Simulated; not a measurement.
Species: Cd I. Configuration: [Ar] 3d10 4s2 4p5.5 4d10 5s2 4f0.5 (fractional occupations, a model configuration).

Calculated with a radial shooting solver on a logarithmic mesh with Libxc functionals: scalar-relativistic Kohn-Sham, LDA (Slater exchange, Perdew-Wang correlation), spin-polarised, spherical densities, finite nucleus; open shells are filled with parallel spins first (spin-orbit coupling, left out, can overturn this in heavy ions); Fermi nuclear charge, rms radius 4.6087 fm.

Energy parts (eV):
part                       energy
total                 -152062.668
kinetic                158183.457
electron-nucleus      -367478.135
Hartree                 61283.796
exchange-correlation    -4051.787

Orbitals (lengths in bohr, moments of r in powers of bohr):
\begin{tabular}{lrrr}
orbital & occ. & eigenvalue (eV) & <1/r> \\ \hline
1s up & 1 & -26500.29 & 50.58 \\
1s down & 1 & -26500.15 & 50.58 \\
2s up & 1 & -3941.696 & 11.51 \\
2s down & 1 & -3941.595 & 11.51 \\
2p up & 3 & -3540.145 & 11.11 \\
2p down & 3 & -3540.012 & 11.11 \\
3s up & 1 & -740.3096 & 4.056 \\
3s down & 1 & -740.1562 & 4.056 \\
3p up & 3 & -608.5404 & 3.866 \\
3p down & 3 & -608.3733 & 3.866 \\
3d up & 5 & -401.5822 & 3.641 \\
3d down & 5 & -401.4146 & 3.641 \\
4s up & 1 & -112.9147 & 1.583 \\
4s down & 1 & -112.3708 & 1.582 \\
4p up & 3 & -73.8880 & 1.428 \\
4p down & 2.5 & -73.3773 & 1.427 \\
4d up & 5 & -18.1246 & 1.081 \\
4d down & 5 & -17.7497 & 1.076 \\
5s up & 1 & -9.7651 & 0.4825 \\
5s down & 1 & -9.7336 & 0.4813 \\
4f up & 0.5 & -0.2974 & 0.04020 \\
4f down & 0 & -0.2579 & 0.03956 \\
\end{tabular}

The highest occupied level is 4f up at -0.297 eV. The spin density at the nucleus is 0.0745 e/bohr^3 (1s -0.3648, 2s 0.0423, 3s -0.0202, 4s 0.2507, 5s 0.1666).

The run behind this took 0.26 s of wall time on one thread (processor not recorded).
